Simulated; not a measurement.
`B[SiH](C)[SiH3]` + `CC[SiH2]O` → `CC[SiH2]O[SiH3]` + `B[SiH2]C`  (cleavage of the Si–Si bond)

Calculated with an electronic-structure code (gas phase, PBE0-D4/def2-TZVP geometries, no zero-point term in ΔE). CCSD(T)/CBS adds triple-zeta CCSD(T) − MP2 to the extrapolated MP2 energy (def2 sets, frozen cores). Functionals use def2-TZVPP. B3LYP here is the variant with VWN-RPA as its local correlation; programs differ in this. Each species was taken in one conformer, which may not be the lowest.

```
        level  ΔE (kJ/mol)
       PBE-D4        -66.0
      PBE0-D4        -77.3
     B3LYP-D4        -97.2
          PBE        -66.2
         PBE0        -77.4
HF/def2-TZVPP       -132.2
 HF/CBS(def2)       -135.4
MP2/CBS(def2)       -102.7
```

Question: What does CCSD(T)/CBS give? (An estimate is asked.)

Answer: Computed: -97.3 kJ/mol. The listed levels differ from it by 31.3, 20.0, 0.1, 31.1, 19.9, -34.9, -38.1, -5.4 kJ/mol.

Largest T1 diagnostic among the species: 0.013.

In def2-TZVPP, CCSD(T) changes the Hartree–Fock value by +35.4 kJ/mol (the triples alone add +5.6 kJ/mol) and MP2 changes it by +30.0 kJ/mol. From PBE to PBE0 (25 % exact exchange), in def2-TZVPP and without D4, ΔE moves by −11.2 kJ/mol.

CCSD(T)/CBS has its own doubt, a few kJ/mol and more with outer-core shells, so smaller differences from it don't rank the levels.

Wall times of runs on species here (10 to 15 atoms): PBE-D4/def2-TZVPP single point (4 runs), 1.2 to 2.7 s each on 2 to 4 threads, plus one NVIDIA H100 GPU for one of the runs; PBE0-D4/def2-TZVP vibrational analysis (3 runs), 65 s to 2.6 min each on 2 to 4 threads. They ran on various AMD EPYC, Arm Neoverse and Intel Xeon processors. The hosts and some GPUs were shared, so the times are rough. The program was a development build.
